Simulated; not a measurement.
Reactions of `CN(C)CO`.

Gas-phase electronic energies from the program, PBE0-D4/def2-TZVP geometries. CCSD(T)/CBS adds triple-zeta CCSD(T) − MP2 to the extrapolated MP2 energy (def2 sets, frozen cores). This one scheme is used for every species. Functionals use def2-TZVPP. B3LYP here is the variant with VWN-RPA as its local correlation; programs differ in this. For Ga, Se outer-core shells are correlated without core-valence functions, which leaves a few kJ/mol of doubt a bond. Scalar relativity is left out up to krypton. One conformer a species, not always the lowest.

```json
{"reaction": "`CN(C)CO` + `NB(F)S` → `CNB(F)S` + `CNCO`", "MP2/CBS(def2) (kJ/mol)": "20", "B3LYP-D4 (kJ/mol)": "14"}
{"reaction": "`CN(C)CO` + `N=C=O` → `O=C=NCO` + dimethylamine", "MP2/CBS(def2) (kJ/mol)": "23", "B3LYP-D4 (kJ/mol)": "17"}
{"reaction": "`CN(C)CO` + `CC[O][Zn][Cl]` → `CC(C)[O][Zn][Cl]` + `CNCO`", "MP2/CBS(def2) (kJ/mol)": "-38", "B3LYP-D4 (kJ/mol)": "-36"}
{"reaction": "`CN(C)CO` + `[OH][GaH][SH]` → `C[O][GaH][SH]` + `CNCO`", "MP2/CBS(def2) (kJ/mol)": "50", "B3LYP-D4 (kJ/mol)": "35"}
{"reaction": "`CN(C)CO` + `[SiH3][SeH]` → `OC[SiH2][SeH]` + dimethylamine", "MP2/CBS(def2) (kJ/mol)": "-7", "B3LYP-D4 (kJ/mol)": "-8"}
{"reaction": "`CN(C)CO` + `F[SiH]([SiH3])S` → `CS[SiH](F)[SiH3]` + `CNCO`", "MP2/CBS(def2) (kJ/mol)": "-5", "B3LYP-D4 (kJ/mol)": "-5"}
```

Give the CCSD(T)/CBS values in the same order. (An estimate is asked.)

The program gave: 17, 23, -39, 44, -6, -4 kJ/mol.

Largest T1 diagnostic: 0.018, for `N=C=O`.

Wall times of runs on species here (4 to 14 atoms): PBE0-D4/def2-TZVPP single point (15 runs), 1.1 to 8 s each on 2 to 4 threads, plus one NVIDIA H100 GPU for one of the runs; PBE0-D4/def2-TZVP vibrational analysis (12 runs), 16 s to 5.4 min each on 2 to 4 threads, plus one NVIDIA H100 GPU for one of the runs. They ran on various AMD EPYC, Arm Neoverse and Intel Xeon processors (where recorded). Some hosts and some GPUs were shared, and the program was a development build.
